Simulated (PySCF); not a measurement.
C2H6N, charge -1, singlet, geometry from GFN2-xTB (a state made from the parent by changing its charge); PySCF with PBE/6-31G, IEF-PCM(dimethylsulfoxide).

Here is a job for PySCF.
```python
from pyscf import gto, scf, dft, solvent

mol = gto.M(
    atom='''
C    -1.21462843    0.29446517    0.06169009
C     0.17319851   -0.44107076   -0.25560675
N     1.33780014    0.18407622    0.10951292
H    -2.06891049   -0.26856488   -0.32941386
H    -1.21027624    1.28898624   -0.38463616
H    -1.33393200    0.40402538    1.14091933
H    -0.03024366   -1.51950644    0.18105289
H     0.18157221   -0.58838825   -1.35536709
H     1.34576883    0.27454802    1.14435452
''',
    basis='6-31g',
    charge=-1,
    verbose=3,
)

mf = dft.RKS(mol)
mf.xc = 'pbe'
mf = mf.PCM()
mf.with_solvent.method = 'IEF-PCM'
mf.with_solvent.eps = 46.826
mf.with_solvent.vdw_scale = 1.0
mf.kernel()
mf.analyze()
```

What the program printed (banner, timings and long lists left out):

```
WARN: PCM is an experimental feature. It is still in testing.
Features and APIs may be changed in the future.

converged SCF energy = -134.390989301203
**** MO energy ****
MO #1   energy= -13.8599223949389  occ= 2
MO #2   energy= -9.87253090835392  occ= 2
MO #3   energy= -9.84044101109436  occ= 2
MO #4   energy= -0.71691659467337  occ= 2
MO #5   energy= -0.59704329124905  occ= 2
MO #6   energy= -0.481496473370659 occ= 2
MO #7   energy= -0.366221438866486 occ= 2
MO #8   energy= -0.333689285784147 occ= 2
MO #9   energy= -0.310537213535833 occ= 2
MO #10  energy= -0.274376898112667 occ= 2
MO #11  energy= -0.263430727804188 occ= 2
MO #12  energy= -0.138584657576726 occ= 2
MO #13  energy= -0.0797391091936939 occ= 2
MO #14  energy= 0.0996676604620226 occ= 0
MO #15  energy= 0.1421184330468    occ= 0
MO #16  energy= 0.150775644473648  occ= 0
MO #17  energy= 0.167021154735208  occ= 0
MO #18  energy= 0.172416510984671  occ= 0
MO #19  energy= 0.185320771031005  occ= 0
MO #20  energy= 0.218961661837592  occ= 0
MO #21  energy= 0.309161636399419  occ= 0
 ** Mulliken atomic charges  **
charge of    0C =     -0.38629
charge of    1C =     -0.09919
charge of    2N =     -0.94519
charge of    3H =      0.08818
charge of    4H =      0.08918
charge of    5H =      0.09347
charge of    6H =     -0.03148
charge of    7H =      0.06594
charge of    8H =      0.12537

WARN: System has nonzero charge -1; the dipole moment is origin-dependent.
Location of origin: [0. 0. 0.]

Dipole moment(X, Y, Z, Debye): -5.79040, -0.51576,  0.87985
```
